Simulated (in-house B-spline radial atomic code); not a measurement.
Ionisation energies along the 47-electron series, configuration [Kr] 4d10 4f1, as differences of self-consistent energies. Dirac energy differences include first-order Breit, QED and recoil terms. NIST's values go from ground level to ground level; the uncertainty of those that are theory runs from under 0.1 % in few-electron ions to several per cent in heavy many-electron ones. Computed with a radial B-spline atomic code at the basis-set limit: Dirac-Hartree-Fock, average of the configuration, finite nuclei.

For ions that NIST doesn't list, the configuration is carried over from the isoelectronic series.

| ion | configuration after | ionisation energy (eV) | IE/(q+1)² (eV) | Breit and QED recoil part (eV) |
| --- | --- | --- | --- | --- |
| Hs61+ | [Kr] 4d10 | 3851.7 | 1.002 | -0.96378 |
| Mt62+ | [Kr] 4d10 | 3969.0 | 1 | -1.029 |
| Ds63+ | [Kr] 4d10 | 4088.1 | 0.99807 | -1.0966 |
| Rg64+ | [Kr] 4d10 | ? | ? | ? |
| Cn65+ | [Kr] 4d10 | ? | ? | ? |
| Fl67+ | [Kr] 4d10 | 4581.4 | 0.99078 | -1.3933 |
| Mc68+ | [Kr] 4d10 | ? | ? | ? |
| Lv69+ | [Kr] 4d10 | 4838.2 | 0.98739 | -1.5587 |
| Ts70+ | [Kr] 4d10 | 4969.2 | 0.98575 | -1.646 |
| Og71+ | [Kr] 4d10 | 5101.9 | 0.98415 | -1.7365 |

Question: Fill in the row of Rg64+.

Answer: ionisation energy (eV): 4208.9; IE/(q+1)² (eV): 0.99618; Breit and QED recoil part (eV): -1.1668.

Question: Fill in the row of Cn65+.

Answer: ionisation energy (eV): 4331.3; IE/(q+1)² (eV): 0.99433; Breit and QED recoil part (eV): -1.2395.

Question: Fill in the row of Mc68+.

Answer: ionisation energy (eV): 4708.9; IE/(q+1)² (eV): 0.98906; Breit and QED recoil part (eV): -1.4745.

Cost: 20 timed runs behind this took 0.44 to 3.5 s of wall time each (median 0.72 s), on one thread (processor not recorded).
